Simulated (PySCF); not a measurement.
A series of related compounds: `N#[C][Ni-](<-[C-]#[O+])(<-[C-]#[O+])<-[C-]#[O+]`, [C4NNiO3]-; [NiMe(CO)3]-, [C4H3NiO3]-; SMILES [H][Ni-](<-[C-]#[O+])(<-[C-]#[O+])<-[C-]#[O+], [C3HNiO3]-; SMILES [O+]#[C-]->[Ni-]([Cl])(<-[C-]#[O+])<-[C-]#[O+], [C3ClNiO3]-.

- structure optimised with PBE0-D3(BJ)/def2-SVP
- shielding tensors at B3LYP/pcSseg-1 (pcSseg-2 on Ni) (GIAO)
- program: PySCF
- one computed conformer, isolated molecule, one averaged value for each set of equivalent atoms, non-relativistic

Shifts are taken against calculated references (same method and geometry level): 61Ni vs Ni(CO)4; H2O for 17O.

**Question.** How does the 61Ni shift change along the series?

**Answer.** 
| compound | change | δ (ppm) | HOMO–LUMO gap (eV) |
| --- | --- | --- | --- |
| [Ni(CN)(CO)3]- | base | 319 | 5.53 |
| [NiMe(CO)3]- | base | 196 | 4.75 |
| [NiH(CO)3]- | base | -280 | 4.83 |
| [NiCl(CO)3]- | base | 690 | 4.73 |

**Question.** How does the 17O shift change along the series?

**Answer.** 
```json
{"compound": "[Ni(CN)(CO)3]-", "change": "base", "δ (ppm)": "397.5", "HOMO–LUMO gap (eV)": "5.53"}
{"compound": "[NiMe(CO)3]-", "change": "base", "δ (ppm)": "405.9", "HOMO–LUMO gap (eV)": "4.75"}
{"compound": "[NiH(CO)3]-", "change": "base", "δ (ppm)": "407.8", "HOMO–LUMO gap (eV)": "4.83"}
{"compound": "[NiCl(CO)3]-", "change": "base", "δ (ppm)": "391.1", "HOMO–LUMO gap (eV)": "4.73"}
```

Run times: 4 timed runs behind this (B3LYP/pcSseg-1 Ni:pcSseg-2 NMR shielding; inputs of 8 to 11 atoms) took 18 to 50 s of wall time each, on one thread of Arm Neoverse V1 or Arm Neoverse V2. The hosts were shared with other jobs, which can slow a run.
